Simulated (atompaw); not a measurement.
**Pseudopotential generation for chromium (Cr): PAW (atompaw), PBE, non-relativistic.**

Cr, PAW, made with atompaw 4.2.0.5 (PBE, non-relativistic). Core [Ne] 3s2, reference 3p6 3d5 4s0 4p1. Waves: 4s (bound, empty): rc 2.55 bohr; 4s channel at 3.3 Ry: rc 2.55 bohr; 3p (bound): rc 1.00 bohr; 4p (bound): rc 2.55 bohr; 3d (bound): rc 1.60 bohr; 3d channel at 1.05 Ry: rc 2.55 bohr. Local part: bessel scheme, radius 1.65 bohr. Core correction: smooth core density matched at 2.10 bohr. Augmentation charge: gaussian compensation charge, radius 2.05 bohr; PAW radius 2.55 bohr; waves and projectors: custom polynom vanderbiltortho.

All-electron outer shells of the reference configuration (PBE, non-relativistic, ld1.x):

```
shell  level (eV)  outermost node (bohr)  outermost maximum (bohr)
   3s      -73.90                   0.36                      0.79
   3p      -46.50                   0.33                      0.81
   4s       -4.84                   1.13                      2.71
   3d       -4.34                      –                      0.84
   4p       -1.71                   1.25                      3.85
```

(1) Estimate the cutoffs (Ry, on a coarse ladder) from which the occupation-weighted sum of valence levels, in a spherical-Bessel basis at the reference potential, stays within 10 and 1 mRy of its value at 400 Ry.

(2) What does a ghost test show?

(3) Is the overlap operator S = 1 + Σ q|β⟩⟨β| positive definite (Bessel basis up to 400 Ry)?

## Answers

(1) 60 Ry and 100 Ry.

(2) Ghost state, extra bound levels that the all-electron valence spectrum of the same l lacks: s at -127.5 eV. A true bound ghost makes a file unfit for plane-wave use.

(3) Barely: its lowest eigenvalue is 0.025 (s channel).

The atompaw run behind this took 0.85 s of wall time on one thread (processor not recorded).
